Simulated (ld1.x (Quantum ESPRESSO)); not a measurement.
**LDA (PZ) TM dataset for protactinium (Pa), scalar-relativistic all-electron reference.**

ld1.x (Quantum ESPRESSO) 7.5 was run on this input:

```
&input
   title='Pa', zed=91., rel=1, dft='PZ', iswitch=3,
   config='[Rn] 5f2 6d1 7s2 7p0',
   nld=4, rlderiv=4.10, eminld=-5.0, emaxld=5.0, deld=0.02
 /
 &inputp
   pseudotype=2, tm=.true., lloc=2,
   nlcc=.true., new_core_ps=.true., rcore=1.65,
   file_pseudopw='Pa.UPF', file_wfcaegen='ae.wfc', file_wfcncgen='nc.wfc', file_beta='beta', file_chi='chi'
 /
4
6S  1  0   2.00   0.00  1.65  1.65  0.0
6P  2  1   6.00   0.00  2.95  2.95  0.0
5F  4  3   2.00   0.00  1.85  1.85  0.0
6D  3  2   1.00   0.00  3.80  3.80  0.0
 &test
   configts(1)='5f2 6s2 6p6 6d1 7s2 7p0'
 /
```

Command:

```bash
ld1.x < Pa.in > Pa.out
```

Resulting log (shortened: banner, matrices, multipoles, cross overlaps and the repeated all-electron block are left out):

```
[... start of the log left out ...]

      Wfc   6S  rcut= 1.631  Using Troullier-Martins method

      Wfc   6P  rcut= 2.972  Using Troullier-Martins method

      Wfc   5F  rcut= 1.848  Using Troullier-Martins method

     ------------------- End of pseudopotential generation -------------------

     Computing logarithmic derivative in   4.08740

       Warning: n=4, l=3 expected 0 nodes, found 1
       Setting wfc to zero for this iteration
       (This warning will only be printed once per wavefunction)

       Warning: n=1, l=0 expected 0 nodes, found 1
       Setting wfc to zero for this iteration
       (This warning will only be printed once per wavefunction)

       Warning: n=2, l=1 expected 0 nodes, found 1
       Setting wfc to zero for this iteration
       (This warning will only be printed once per wavefunction)

       Warning: n=2, l=0 expected 1 nodes, found 2
       Setting wfc to zero for this iteration
       (This warning will only be printed once per wavefunction)

     [... 2 repeated lines left out ...]
       (This warning will only be printed once per wavefunction)

 %%%%%%%%%%%%%%%%%%%%%%%%%%%%%%%%%%%%%%%%%%%%%%%%%%%%%%%%%%%%%%%%%%%%%%%%%%%%%%
     Error in routine run_pseudo (1):
     Errors in PS-KS equation
 %%%%%%%%%%%%%%%%%%%%%%%%%%%%%%%%%%%%%%%%%%%%%%%%%%%%%%%%%%%%%%%%%%%%%%%%%%%%%%

     stopping ...
```

The run stopped because the pseudo-atom solver did not find the valence states with the expected number of nodes, which is the usual sign of a ghost state.

The run took about 1.8 s on one core of a shared server CPU.
